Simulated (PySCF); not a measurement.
**Distorted geometries of Dy(CN)3**

Dy(CN)3 (singlet in the valence; each metal's 4f electrons, 9 of them, lie in its core potential, out of spins and levels). PySCF 2.14.0, RKS TPSS, Dy lcecp-1-SVP with ECP55, C def2-SVP, N def2-SVP; non-relativistic Hamiltonian with scalar-relativistic core potentials where named; density fitting; no spin-orbit coupling. Relaxed geometry:

```xyz
7

Dy    0.0000    0.0000    0.0000
C     2.3556    0.0000    0.0000
N     3.5333    0.0000    0.0000
C    -1.1778    2.0400    0.0000
N    -1.7667    3.0599    0.0000
C    -1.1778   -2.0400    0.0000
N    -1.7666   -3.0600    0.0000
```

Problem. Order these distorted geometries by energy above the relaxed one, lowest first.
A.
```xyz
7

Dy    0.0421    0.0276    0.0254
C     2.3618    0.0274   -0.0226
N     3.5095   -0.0194    0.0237
C    -1.1681    2.0228   -0.0134
N    -1.7634    2.9925    0.0397
C    -1.1858   -2.0220   -0.0752
N    -1.7959   -3.0289    0.0224
```
B.
```xyz
7

Dy   -0.0089   -0.0477   -0.0277
C     2.3732    0.0293   -0.0742
N     3.5049    0.0144   -0.0117
C    -1.1690    2.1015    0.0043
N    -1.7541    3.0438    0.0936
C    -1.1618   -2.0180    0.0062
N    -1.7843   -3.1233    0.0096
```
C.
```xyz
7

Dy    0.1022    0.0337    0.0474
C     2.3464    0.0115    0.0386
N     3.4587   -0.0468   -0.0672
C    -1.0875    2.0457   -0.0522
N    -1.8731    3.0362    0.0901
C    -1.2394   -2.1063   -0.0486
N    -1.7075   -2.9741   -0.0081
```

Solution. A (0.16 eV), B (0.84 eV), C (3.96 eV).

Problem. Which forces (eV/Å) act in the one that lies 0.84 eV up?

Solution. 
```
Dy   0.40  1.59 -0.03
C   -5.92 -0.09 -0.27
N    5.64 -0.04  0.29
C    4.92 -8.28 -0.69
N   -4.64  7.55  0.69
C   -4.07 -7.26  0.03
N    3.67  6.52 -0.02
```
Forces carry noise of the integration grid, about 0.01 to 0.03 eV/Å.

No frequency check is given that shows the relaxed geometry to be a minimum. An lcecp potential fixes the number of 4f electrons, so in runs with it no electron can move into or out of that shell.

Time and hardware: 4 timed runs behind this (inputs of 7 atoms) took 6.3 to 25 s of wall time each, on 2 threads of Arm Neoverse V2. The hosts were shared, so the times are rough.
